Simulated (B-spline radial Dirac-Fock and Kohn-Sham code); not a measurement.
**Elastic scattering of 300 eV electrons by neutral dubnium**

Calculated with an atomic code on a B-spline grid, using relativistic (Dirac) partial waves in the static field of the Dirac-Fock atom with Furness-McCarthy exchange, without polarisation or absorption potentials.

| θ (°) | dσ/dΩ (a₀²/sr) | Sherman function |
| --- | --- | --- |
| 0 | 127 | 0.000 |
| 1 | 125 | 0.000 |
| 2 | 119 | -0.001 |
| 3 | 110 | -0.001 |
| 5 | 85.4 | -0.002 |
| 7 | 59.1 | -0.004 |
| 10 | 27.9 | -0.011 |
| 15 | 4.94 | -0.058 |
| 20 | 1.46 | -0.091 |
| 25 | 2.43 | 0.029 |
| 30 | 2.91 | 0.080 |
| 40 | 1.17 | 0.224 |
| 50 | 0.0312 | 0.102 |
| 60 | 0.615 | -0.346 |
| 70 | 0.844 | -0.246 |
| 80 | 0.394 | -0.147 |
| 90 | 0.200 | 0.367 |
| 100 | 0.226 | 0.426 |
| 110 | 0.0918 | 0.308 |
| 120 | 0.128 | -0.434 |
| 130 | 0.456 | -0.200 |
| 140 | 0.455 | -0.143 |
| 150 | 0.0654 | -0.189 |
| 160 | 0.256 | 0.092 |
| 170 | 1.30 | 0.018 |
| 180 | 1.96 | 0.000 |

Problem. What integrated cross sections go with this distribution?

Solution. The total elastic cross section is 14.5 a₀², the first transport cross section 4.56 a₀² and the second, weighted with (3/2) sin²θ, 5.40 a₀². The mean deflection is ⟨1 − cos θ⟩ = 0.313, and 12 % of the collisions scatter beyond 90°.

On this grid of angles the cross section has minima near 20°, 50°, 90°, 110°, 150°, from interference among the few low partial waves with large phase shifts.
